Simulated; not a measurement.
Values are calculated unless marked as measured or tabulated.
Species: He+. Configuration: 1s0.5 2p0.5 (fractional occupations, a model configuration).

Code: a radial shooting solver on a logarithmic mesh with Libxc functionals. Model: scalar-relativistic Kohn-Sham, PBE, spin-polarised, spherical densities, point nucleus; open shells are filled with parallel spins first.

Energy parts (hartree):
total: -1.27989
kinetic: 1.27672
electron-nucleus: -2.52167
Hartree: 0.31032
exchange-correlation: -0.34526

Orbitals (lengths in bohr, moments of r in powers of bohr):
orbital  occ.  eigenvalue (hartree)   <1/r>
1s up     0.5              -1.82136   2.079
2s up       0              -0.33001  0.4523
2p up     0.5              -0.30067  0.4430

The highest occupied level is 2p up at -8.182 eV. The configuration is held as typed, so some empty levels lie below it. Spin moment in Bohr magnetons: 1.

The run behind this took 0.05 s (wall time) on one thread (processor not recorded).
